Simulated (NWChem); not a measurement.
System: CH₆ClInO; SMILES of its parts OC.[InH2][Cl]

The following NWChem deck was run.

```
start job
memory heap 200 mb stack 900 mb global 1100 mb
geometry units angstroms noautoz
  In     0.713073    -0.412423    -0.052844
  H      0.658510    -0.379459     1.665329
  H      1.963993    -0.545264    -1.215512
  Cl    -1.447384    -1.034059    -0.987145
  C     -0.570028     2.649794     0.483002
  O     -0.239044     1.691409    -0.505728
  H     -1.133780     3.484403     0.037812
  H      0.368815     3.045495     0.892041
  H     -1.156788     2.209550     1.306188
  H     -1.048062     1.286952    -0.874987
end
basis spherical
  * library def2-svp
end
ecp
  In library def2-ecp
end
dft
  xc xctpssh
  iterations 150
  mulliken
end
task dft energy
```

Geometry: optimised at PBE0/def2-SVP. No frequency run checked for a minimum. def2 effective core potentials on In; no spin-orbit coupling.

Problem. What results follow from this input? (TPSSh/def2-SVP with def2 effective core potentials on In.) Quantities: energy (Ha); highest occupied level (eV); orbital gap (eV); dipole (D).

Solution. 
```yaml
energy (Ha): -767.03
highest occupied level (eV): -7.01
orbital gap (eV): 6.23
dipole (D): 3.83
```
